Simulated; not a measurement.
Coulomb parameter of the 5f shell of the neptunium ion Np+ in the model configuration [Rn] 5f4 6d1 7s1, as a second difference U = [E(n + 1) + E(n - 1) - 2 E(n)] / (1)^2 with all orbitals relaxed. "Bare": the charge of the atom changes with n. "Screened": the 6d shell takes up the change at fixed total charge, which measures U(5f,5f) + U(6d,6d) - 2 U(5f,6d). Calculated with a radial shooting solver on a logarithmic mesh with Libxc functionals: Dirac Kohn-Sham, PBE, spin-unpolarised, spherical densities, finite nucleus; open shells are shared between the two j in proportion to 2j + 1; Fermi nuclear charge, rms radius 5.7436 fm.

| case | configuration | E - E(n) (eV) |
|---|---|---|
| start | [Rn] 5f4 6d1 7s1 | 0.000 |
| bare +1 | [Rn] 5f5 6d1 7s1 | -5.258 |
| bare -1 | [Rn] 5f3 6d1 7s1 | 16.198 |
| screened +1 | [Rn] 5f5 7s1 | -1.357 |
| screened -1 | [Rn] 5f3 6d2 7s1 | 3.502 |

U(bare) = 10.939 eV, U(screened by 6d) = 2.145 eV, against the Slater integral F0(5f,5f) = 17.573 eV with frozen orbitals.

Time and hardware: 5 timed runs behind this took 0.27 to 0.63 s of wall time each (median 0.29 s), on one thread of Arm Neoverse N1. The hosts were shared with other jobs, which can slow a run.
